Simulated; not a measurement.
All-electron atom: Fm in [Rn] 5f11 7s1.5 7p1.5 (fractional occupations, a model configuration). Method: Dirac Kohn-Sham, LDA (Slater exchange, Perdew-Wang correlation), spin-unpolarised, spherical densities, point nucleus; open shells are shared between the two j in proportion to 2j + 1; computed with a radial shooting solver on a logarithmic mesh with Libxc functionals.

Spin-orbit splittings of the eigenvalues, e(l+1/2) - e(l-1/2), with zeta = 2 splitting/(2l+1) and mean radii in bohr:

| shell | occ. | splitting (eV) | zeta (eV) | <r> j=l-1/2 | <r> j=l+1/2 |
|---|---|---|---|---|---|
| 2p | 6 | 5850 | 3900 | 0.03950 | 0.05090 |
| 3p | 6 | 1377 | 918.3 | 0.1208 | 0.1412 |
| 3d | 10 | 264.3 | 105.7 | 0.1211 | 0.1270 |
| 4p | 6 | 374.2 | 249.5 | 0.2760 | 0.3150 |
| 4d | 10 | 66.30 | 26.52 | 0.3086 | 0.3197 |
| 4f | 14 | 18.42 | 5.263 | 0.3023 | 0.3076 |
| 5p | 6 | 97.63 | 65.09 | 0.5834 | 0.6653 |
| 5d | 10 | 14.43 | 5.772 | 0.7267 | 0.7546 |
| 5f | 11 | 2.075 | 0.5929 | 1.058 | 1.094 |
| 6p | 6 | 15.57 | 10.38 | 1.378 | 1.646 |
| 7p | 1.5 | 1.097 | 0.7311 | 4.395 | 5.356 |

Timing: the calculation behind this took 0.24 s on one thread (processor not recorded).
